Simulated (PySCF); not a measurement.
PySCF input (M06-2X/def2-TZVPD):

```python
from pyscf import gto, scf, dft

mol = gto.M(
    atom='''
    Cl   -0.00000000   -0.00000000   -1.70646592
    I     0.00000000    0.00000000    0.54735699
    ''',
    basis='def2-tzvpd',
    ecp='def2-tzvp',
    charge=1,
    spin=1,
    symmetry='C2v',
    verbose=4,
)

mf = dft.UKS(mol, xc='m062x').density_fit(auxbasis='def2-universal-jkfit')
mf.grids.level = 4
mf.conv_tol = 1e-9
mf.max_cycle = 100
mf.max_memory = 1500
mf.kernel()
if not mf.converged:
    mf = mf.newton()
    mf.kernel(mf.make_rdm1())
mf.analyze()
```

Output:

```
ECP def2-tzvp not found for  Cl
PySCF version 2.14.0

[INPUT] verbose = 4
[INPUT] num. atoms = 2
[INPUT] num. electrons = 41
[INPUT] charge = 1
[INPUT] spin (= nelec alpha-beta = 2S) = 1
[INPUT] symmetry C2v subgroup None
[INPUT] Mole.unit = angstrom
[INPUT] Symbol           X                Y                Z      unit          X                Y                Z       unit  Magmom
[INPUT]  1 Cl     0.000000000000   0.000000000000  -1.706465920000 AA    0.000000000000   0.000000000000  -3.224753229704 Bohr   0.0
[INPUT]  2 I      0.000000000000   0.000000000000   0.547356990000 AA    0.000000000000   0.000000000000   1.034354803466 Bohr   0.0

nuclear repulsion = 99.7861516284791
point group symmetry = Coov, use subgroup C2v
symmetry origin: [ 0.00000000e+00  0.00000000e+00 -4.58933473e-09]
symmetry axis x: [1. 0. 0.]
symmetry axis y: [0. 1. 0.]
symmetry axis z: [0. 0. 1.]
num. orbitals of irrep A1 = 45
num. orbitals of irrep A2 = 10
num. orbitals of irrep B1 = 25
num. orbitals of irrep B2 = 25
number of shells = 35
number of NR pGTOs = 176
number of NR cGTOs = 105
basis = def2-tzvpd
ecp = def2-tzvp

******** <class 'pyscf.df.df_jk.DFSymAdaptedUKS'> ********
method = DFSymAdaptedUKS
initial guess = minao
damping factor = 0
level_shift factor = 0
DIIS = <class 'pyscf.scf.diis.CDIIS'>
diis_start_cycle = 1
diis_space = 8
diis_damp = 0
SCF conv_tol = 1e-09
SCF conv_tol_grad = None
SCF max_cycles = 100
direct_scf = False
number electrons alpha = 21  beta = 20
XC library pyscf.dft.libxc version 7.1.2
    S. Lehtola, C. Steigemann, M. J. T. Oliveira, and M. A. L. Marques,  SoftwareX 7, 1–5 (2018)
XC functionals = m062x
    Y. Zhao and D. G. Truhlar,  Theor. Chem. Acc. 120, 215 (2008)
    Y. Zhao and D. G. Truhlar,  Theor. Chem. Acc. 120, 215 (2008)
radial grids:
    Treutler-Ahlrichs [JCP 102, 346 (1995); DOI:10.1063/1.469408] (M4) radial grids

becke partition: Becke, JCP 88, 2547 (1988); DOI:10.1063/1.454033
pruning grids: <function nwchem_prune>
grids dens level: 4
symmetrized grids: C2v
atomic radii adjust function: <function treutler_atomic_radii_adjust>
small_rho_cutoff = 0
Freeze 0 electrons in irreps []
    41 free electrons in irreps A1 A2 B1 B2
[...]
beta  HOMO (B1) = -0.582338924309345  LUMO (B2) = -0.409199216523171
  HOMO = -0.582338924309  LUMO = -0.409199216523  gap/eV = 4.71137
Extra cycle  E= -757.448951033738  delta_E= -5.91e-12  |g|= 3.14e-06  |ddm|= 6.36e-06
converged SCF energy = -757.448951033738  <S^2> = 0.75779722  2S+1 = 2.0077821
**** SCF Summaries ****
Total Energy =                        -757.448951033737671
Nuclear Repulsion Energy =              99.786151628479118
One-electron Energy =                -1339.962187194684930
Two-electron Energy =                  482.727084532468155
Two-electron Coulomb Energy =          532.830434619154971
DFT Exchange-Correlation Energy =      -50.103350086686817
HOMO-LUMO gap [eV] =                     4.711371423959569
Wave-function symmetry = B2
alpha occupancy for each irrep:     A1   A2   B1   B2
                                    10    1    5    5
beta  occupancy for each irrep:     A1   A2   B1   B2
                                    10    1    5    4
**** MO energy ****
alpha MO #1 (A1 #1), energy= -102.935777333671 occ= 1
alpha MO #2 (A1 #2), energy= -10.0945776483376 occ= 1
alpha MO #3 (A1 #3), energy= -7.81636958884583 occ= 1
alpha MO #4 (B2 #1), energy= -7.8140827321257 occ= 1
alpha MO #5 (B1 #1), energy= -7.80931481177126 occ= 1
alpha MO #6 (A1 #4), energy= -7.45950819224704 occ= 1
alpha MO #7 (B2 #2), energy= -5.45374061223704 occ= 1
alpha MO #8 (A1 #5), energy= -5.45081446053238 occ= 1
alpha MO #9 (B1 #2), energy= -5.43361261306541 occ= 1
alpha MO #10 (A1 #6), energy= -2.42697200196547 occ= 1
alpha MO #11 (B2 #3), energy= -2.42529814321347 occ= 1
alpha MO #12 (A2 #1), energy= -2.41108309066797 occ= 1
alpha MO #13 (B1 #3), energy= -2.40824931479174 occ= 1
alpha MO #14 (A1 #7), energy= -2.40473986423627 occ= 1
alpha MO #15 (A1 #8), energy= -1.2282067982235 occ= 1
alpha MO #16 (A1 #9), energy= -1.07289530436231 occ= 1
alpha MO #17 (A1 #10), energy= -0.739562177837669 occ= 1
alpha MO #18 (B2 #4), energy= -0.713304325390685 occ= 1
alpha MO #19 (B1 #4), energy= -0.692376040579454 occ= 1
alpha MO #20 (B2 #5), energy= -0.619671442817214 occ= 1
alpha MO #21 (B1 #5), energy= -0.594227085415401 occ= 1
alpha MO #22 (A1 #11), energy= -0.334900413612019 occ= 0
alpha MO #23 (A1 #12), energy= -0.14840296300279 occ= 0
alpha MO #24 (B2 #6), energy= -0.11213558413516 occ= 0
alpha MO #25 (A1 #13), energy= -0.109212356148684 occ= 0
alpha MO #26 (B1 #6), energy= -0.107334777339807 occ= 0
alpha MO #27 (A1 #14), energy= -0.0987808312960416 occ= 0
alpha MO #28 (A2 #2), energy= -0.0982917295568484 occ= 0
alpha MO #29 (A1 #15), energy= -0.0858899546764436 occ= 0
alpha MO #30 (B2 #7), energy= -0.0831574469770784 occ= 0
alpha MO #31 (B1 #7), energy= -0.0753804236469486 occ= 0
alpha MO #32 (B2 #8), energy= -0.0511302849836701 occ= 0
alpha MO #33 (B1 #8), energy= -0.0462737740319303 occ= 0
alpha MO #34 (A1 #16), energy= 0.00103859792592118 occ= 0
alpha MO #35 (A1 #17), energy= 0.0184394224335201 occ= 0
alpha MO #36 (A2 #3), energy= 0.0391835457235423 occ= 0
alpha MO #37 (A1 #18), energy= 0.039257445741651 occ= 0
alpha MO #38 (B2 #9), energy= 0.0708362397477114 occ= 0
alpha MO #39 (B1 #9), energy= 0.0752879439302863 occ= 0
alpha MO #40 (A1 #19), energy= 0.0811490610045806 occ= 0
alpha MO #41 (B2 #10), energy= 0.0848803062779462 occ= 0
alpha MO #42 (B1 #10), energy= 0.0897403895664475 occ= 0
alpha MO #43 (A1 #20), energy= 0.12849263043315 occ= 0
alpha MO #44 (A2 #4), energy= 0.13132275843474 occ= 0
alpha MO #45 (A1 #21), energy= 0.177976732515624 occ= 0
alpha MO #46 (B2 #11), energy= 0.187112706295577 occ= 0
alpha MO #47 (B1 #11), energy= 0.197423213649075 occ= 0
alpha MO #48 (A1 #22), energy= 0.214827401725045 occ= 0
alpha MO #49 (B2 #12), energy= 0.335423966370986 occ= 0
alpha MO #50 (B1 #12), energy= 0.342953808811473 occ= 0
alpha MO #51 (A1 #23), energy= 0.351412842895646 occ= 0
alpha MO #52 (A1 #24), energy= 0.406879116427458 occ= 0
alpha MO #53 (A2 #5), energy= 0.418855081881964 occ= 0
alpha MO #54 (A1 #25), energy= 0.419568973412588 occ= 0
alpha MO #55 (B2 #13), energy= 0.430380618399711 occ= 0
alpha MO #56 (B1 #13), energy= 0.437501425739531 occ= 0
alpha MO #57 (A1 #26), energy= 0.584374541725061 occ= 0
alpha MO #58 (B2 #14), energy= 0.598225325461965 occ= 0
alpha MO #59 (B1 #14), energy= 0.598960035942864 occ= 0
alpha MO #60 (A1 #27), energy= 0.599529281755935 occ= 0
alpha MO #61 (A2 #6), energy= 0.599557072982928 occ= 0
alpha MO #62 (B2 #15), energy= 0.68380357989252 occ= 0
alpha MO #63 (B1 #15), energy= 0.70541703508396 occ= 0
alpha MO #64 (A1 #28), energy= 0.728228069583594 occ= 0
alpha MO #65 (A1 #29), energy= 0.906544918094681 occ= 0
alpha MO #66 (B2 #16), energy= 0.943234325081694 occ= 0
alpha MO #67 (B1 #16), energy= 0.97940337330506 occ= 0
alpha MO #68 (A1 #30), energy= 1.20919159417858 occ= 0
alpha MO #69 (A2 #7), energy= 1.22823281345701 occ= 0
alpha MO #70 (A1 #31), energy= 1.23706793545654 occ= 0
alpha MO #71 (B2 #17), energy= 1.26689707595556 occ= 0
alpha MO #72 (B1 #17), energy= 1.29175061518023 occ= 0
alpha MO #73 (A1 #32), energy= 1.33719110973055 occ= 0
alpha MO #74 (A1 #33), energy= 1.70577709851775 occ= 0
alpha MO #75 (A2 #8), energy= 1.70601046011692 occ= 0
alpha MO #76 (B2 #18), energy= 1.7524260315927 occ= 0
alpha MO #77 (A1 #34), energy= 1.75773767139537 occ= 0
alpha MO #78 (B1 #18), energy= 1.75992877177933 occ= 0
alpha MO #79 (A2 #9), energy= 1.85267844335041 occ= 0
alpha MO #80 (A1 #35), energy= 1.85286792079277 occ= 0
alpha MO #81 (B2 #19), energy= 1.86368547552318 occ= 0
alpha MO #82 (B1 #19), energy= 1.8636959838216 occ= 0
alpha MO #83 (B2 #20), energy= 1.95301961001422 occ= 0
alpha MO #84 (B1 #20), energy= 1.9633453964828 occ= 0
alpha MO #85 (B2 #21), energy= 2.0718375816856 occ= 0
alpha MO #86 (B1 #21), energy= 2.08192965823345 occ= 0
alpha MO #87 (A1 #36), energy= 2.1998415571873 occ= 0
alpha MO #88 (A1 #37), energy= 2.4021328050809 occ= 0
alpha MO #89 (B2 #22), energy= 2.81048858200399 occ= 0
alpha MO #90 (B1 #22), energy= 2.81066332663511 occ= 0
alpha MO #91 (A1 #38), energy= 2.81524313419423 occ= 0
alpha MO #92 (A2 #10), energy= 2.81548948577491 occ= 0
alpha MO #93 (B2 #23), energy= 2.93410679519021 occ= 0
alpha MO #94 (B1 #23), energy= 2.95182458599454 occ= 0
alpha MO #95 (A1 #39), energy= 3.27037633802729 occ= 0
alpha MO #96 (A1 #40), energy= 4.03660261467269 occ= 0
alpha MO #97 (B2 #24), energy= 10.5715544668767 occ= 0
alpha MO #98 (B1 #24), energy= 10.5807795735489 occ= 0
alpha MO #99 (A1 #41), energy= 10.8225474463914 occ= 0
alpha MO #100 (A1 #42), energy= 24.8105831774192 occ= 0
alpha MO #101 (B2 #25), energy= 34.1556890868084 occ= 0
alpha MO #102 (B1 #25), energy= 34.1661900000439 occ= 0
```
